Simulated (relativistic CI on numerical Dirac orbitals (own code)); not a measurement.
## Line list: Forbidden lines, Mt¹⁰⁵⁺

Computed by Dirac-Coulomb-Breit CI, separate exchange-only KLI orbitals for each configuration, model QED (radiative potential, 1s self-energy scaled to tabulated hydrogen-like ionisation energies), unscaled Slater integrals (own radial code, finite nucleus).

Configurations in the expansion (outside the closed core 1s2): 2s2, 2s 2p, 2p2, 2p 3s, 2p 3p, 2s 3s, 2s 3p, 2s 3d, 2s 4s, 2s 4p, 2s 4d, 2s 4f, 3s2, 3s 3p, 3p2. Levels of other configurations are missing.

| λ vac (Å) | Lower | Upper | Type | A (s⁻¹) | gf | Branching (%) |
| --- | --- | --- | --- | --- | --- | --- |
| 0.3085 | 2s 2p 3P°_1 [3] | 2s 4f 3F°_3 [41] | E2 | 5.73e+13 | 5.73e-03 | 2.9 |
| 0.3104 | 2s 2p 3P°_0 [2] | 2s 4p 3P°_2 [35] | E2 | 4.94e+12 | 3.57e-04 | 2.0 |
| 0.3108 | 2s 2p 3P°_1 [3] | 2s 4p 3P°_2 [35] | E2 | 7.37e+12 | 5.34e-04 | 3.0 |
| 0.3753 | 2s2 1S_0 [1] | 2s 3d 1D_2 [26] | E2 | 2.23e+14 | 2.35e-02 | 2.7 |
| 0.3871 | 2s 2p 3P°_0 [2] | 2s 3p 3P°_2 [19] | E2 | 7.94e+12 | 8.92e-04 | 5.2 |
| 0.3876 | 2s 2p 3P°_1 [3] | 2s 3p 3P°_2 [19] | E2 | 1.21e+13 | 1.36e-03 | 8.0 |
| 0.4073 | 2s 2p 3P°_2 [5] | 2s 4f 3F°_4 [43] | E2 | 7.64e+13 | 1.71e-02 | 4.2 |
| 0.4094 | 2s 2p 1P°_1 [6] | 2s 4f 1F°_3 [44] | E2 | 6.48e+13 | 1.14e-02 | 3.6 |
| 0.5608 | 2s 2p 3P°_2 [5] | 2s 3p 3P°_2 [19] | E2 | 1.19e+13 | 2.80e-03 | 7.8 |
| 0.5649 | 2s 2p 1P°_1 [6] | 2s 3p 3P°_2 [19] | E2 | 4.93e+12 | 1.18e-03 | 3.2 |
| 0.6469 | 2s 2p 3P°_2 [5] | 2s 3p 3P°_0 [14] | E2 | 2.77e+13 | 1.74e-03 | 80.1 |
| 0.6524 | 2s 2p 1P°_1 [6] | 2s 3p 3P°_0 [14] | M1 | 4.20e+12 | 2.68e-04 | 12.2 |
| 1.2503 | 2s 2p 3P°_0 [2] | 2s 2p 3P°_2 [5] | E2 | 8.11e+10 | 9.50e-05 | 2.0 |
| 1.2553 | 2s 2p 3P°_1 [3] | 2s 2p 3P°_2 [5] | E2 | 1.21e+11 | 1.43e-04 | 3.1 |
| 1.2553 | 2s 2p 3P°_1 [3] | 2s 2p 3P°_2 [5] | M1 | 3.74e+12 | 4.41e-03 | 94.0 |

Terms are leading LS components. Brackets give the number of a level in order of energy, since labels repeat. The list gives strong lines, with weight on those to low levels, among the lowest 48 of 58 levels, so that lines to higher ones, which can be the strongest, are missing. Levels whose partners in the same complex of configurations lie outside the list can be far off, and so can their lines. Rates are taken at the computed energies, electric ones in the length gauge.

At this charge energies of transitions that change n are usually good to better than 1 %, and those within a shell (Δn = 0) to a few per cent.

LS names give the leading component of a level, which can be under half, so a name can repeat, a term be missing and a line seem to break the LS rules.

Timing: the calculation behind this took 0.68 s (wall time) on one thread (processor not recorded).
